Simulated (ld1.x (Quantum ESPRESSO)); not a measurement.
Values are calculated unless marked as measured or tabulated.
## Hardness and transferability of assorted potentials

Generated with ld1.x 7.5 (TM, RRKJ, ultrasoft, PAW), atompaw 4.2 or ONCVPSP 4.0.1. The cutoff is in Ry: for ld1.x and atompaw files where the sum of valence levels is converged to 10 mRy in a Bessel basis, for ONCV files where the hardest occupied wave has 1 mHa per electron of residual kinetic energy. The error is the largest all-electron minus pseudo excitation energy over each file’s own test configurations (ionisations up to +4, promotions, holes and added fractions of an electron), all of which were solved. The labels leave out finer settings (local radius, basis sizes, second energies), which also bear on the numbers. Spin-polarised tests are not counted. The rows are a selection from randomly drawn settings: files with unsolved tests, undetermined cutoffs or missed reference levels are left out.

| element | potential | cutoff (Ry) | largest error (meV) | bound ghosts |
| --- | --- | --- | --- | --- |
| O | ultrasoft, PW91, non-relativistic, rc 0.85/1.75 (sp), local smoothed, core correction no, reference 2s2 2p2 | 30 | +539 | none |
| K | PAW, PBEsol, scalar-relativistic, rc 1.80/2.20/3.50 (spd), local smoothed, core correction yes, reference 3s2 3p6 3d0 4s0 4p0 | 18 | -9.6 | none |
| Fe | ultrasoft, PBE, scalar-relativistic, rc 2.40/3.75/2.00 (spd), local smoothed, core correction no, reference 3d6 4s1.5 4p0.5 | 25 | -95 | none |
| Ga | ultrasoft, PBE, scalar-relativistic, rc 2.10/1.95 (sp), local smoothed, core correction yes, reference 4s2 4p0.5 | 6 | -162 | none |
| Se | RRKJ, PBE, fully relativistic, rc 2.04/1.58 (sp), local smoothed, core correction yes, reference 4s2 4p4 | 35 | -15 | none |
| Mo | TM semilocal, PBE, scalar-relativistic, rc 1.45/1.50/1.75 (spd), local p, core correction yes, reference 4s2 4p6 4d4.5 5s0 5p0 | 70 | +364 | none |
| U | TM, LDA (PZ), fully relativistic, rc 3.60/2.35/2.80/1.75 (spdf), local s, core correction no, reference 5f3 6p6 6d1 7s1 7p0 | 90 | -782 | none |

(1) Fill in the row for Cu: PAW, PBE, scalar-relativistic, rc 1.14/0.96/0.96 (spd), local smoothed, core correction yes, reference 3s2 3p6 3d10 4s0.5 4p0.5.

Answers

(1) cutoff 160 Ry, largest error +79 meV, bound ghosts: none.

Time and hardware: 8 timed runs behind this needed 1 to 2.4 s of wall time each (median 1.4 s), on one thread (processor not recorded).
